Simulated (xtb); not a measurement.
trans-dichloroethylene (C2H2Cl2), SMILES C(=C\Cl)/Cl. All values are semi-empirical tight-binding results from xtb (GFN2-xTB unless named), good for trends rather than for accurate numbers. Coordinates come from a GFN2-xTB optimisation.

Optimised geometry:

```xyz
6

Cl    -0.0502     2.1335     0.0000
C      0.4416     0.4930     0.0000
C     -0.4416    -0.4930     0.0000
Cl     0.0502    -2.1335     0.0000
H      1.5094     0.3415     0.0000
H     -1.5094    -0.3415     0.0000
```
Charge 0, spin multiplicity 1.

```
Quantity                                        Result
---------------------------------------  -------------
point group as xtb finds it                        C2h
orbital gap                                    4.23 eV
dipole moment                                   0.00 D
zero-point energy                        20.2 kcal/mol
G − E(el) at 298.15 K (modified RRHO)     2.9 kcal/mol
static polarisability (D4 model)            52.4 bohr³
solvation energy, GFN2-xTB/ALPB(water)   -1.5 kcal/mol
solvation energy, GFN2-xTB/ALPB(hexane)  -3.7 kcal/mol
```

Q: Give the atomic charges and the Wiberg bond orders between heavy atoms. (An estimate is asked for; the answer gives what the named calculation found.)

A: charges (e) Cl1 -0.13, C2 0.04, C3 0.04, Cl4 -0.13, H5 0.09, H6 0.09. Bond orders Cl1–C2 1.01, C2–C3 1.85, C3–Cl4 1.01.
